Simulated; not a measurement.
Reactions of C₂H₆FNSi (`NC=C(F)[SiH3]`).

Computed with an electronic-structure code on PBE0-D4/def2-TZVP structures; ΔE is electronic, products minus reactants. CCSD(T)/CBS is the MP2 limit (def2-TZVPP, def2-QZVPP) plus CCSD(T) − MP2 in def2-TZVPP, frozen cores. This one scheme is used for every species, atoms too. For atomizations the MP2-based limit and the directly extrapolated one differ by several kJ/mol either way, and by 10 to 25 for some Ge, Se and Sn compounds, so smaller differences from it don't rank the levels. Double bonds are as drawn, so ΔE can hold a change between cis and trans. Functionals use def2-TZVPP. B3LYP here is the variant with VWN-RPA as its local correlation; programs differ in this. Open shells (•) are unrestricted, without spin–orbit coupling. Spin–orbit coupling would lower the free atoms: a little for C, F, Si. For Br outer-core shells are correlated without core-valence functions, so the limit isn't a true one: a few kJ/mol of doubt a bond, and 10 to 20 or more in all where bonds break to atoms. Scalar relativity is left out up to krypton. Each species was taken in one conformer, which may not be the lowest. Close contacts that the SMILES don't draw, and that count in the energies: Si···N 2.29 Å in `FC1NC[SiH2]1`.

```tsv
reaction	ωB97M-V (kJ/mol)	B3LYP-D4 (kJ/mol)	CCSD/CBS(def2) (kJ/mol)	CCSD(T)/CBS(def2) (kJ/mol)
`N/C=C(\F)[SiH3]` + H₂ → `C=C(F)[SiH3]` + NH₃	-58	-53	-67	-62
`N/C=C(\F)[SiH3]` → `C=C(F)[SiH2]N`	-90	-84	-96	-94
`N/C=C(\F)[SiH3]` → `FC1NC[SiH2]1`	22	39	26	26
`N/C=C(\F)[SiH3]` + H–F → `NC=C(F)F` + SiH₄	75	76	87	90
`N/C=C(\F)[SiH3]` + H₂O → `N/C=C(\O)F` + SiH₄	62	63	71	73
`N/C=C(\F)[SiH3]` → 2 C• + F• + 6 H• + N• + Si•	4019	4019	3933	3998
`N/C=C(\F)[SiH3]` + `[SiH3]Br` → `[SiH3][SiH2]Br` + `N/C=C\F`	9	4	3	4
`N/C=C(\F)[SiH3]` → `N/C=C\F` + `[SiH2]`	239	240	237	242
`N/C=C(\F)[SiH3]` + `[SiH3]P` → `[SiH3]P[SiH3]` + `N/C=C\F`	-18	-18	-22	-23
`N/C=C(\F)[SiH3]` + `N[SiH](F)F` → `F[SiH](F)N[SiH3]` + `N/C=C\F`	-45	-44	-49	-47
```

Largest T1 diagnostic: 0.014, for `[SiH2]`.

Wall times of runs on species here (2 to 11 atoms): PBE0-D4/def2-TZVPP single point (19 runs), 0.05 to 7 s each; B97M-V/def2-TZVPP single point (16 runs), 0.15 to 16 s each; PBE0-D4/def2-TZVP relaxation (19 runs), 0.15 s to 3.5 min each; PBE0-D4/def2-TZVP vibrational analysis (16 runs), 0.15 s to 4 min each. They ran on 2 to 4 threads of various AMD EPYC, Arm Neoverse and Intel Xeon processors (where recorded). Some hosts were shared, and the program was a development build.
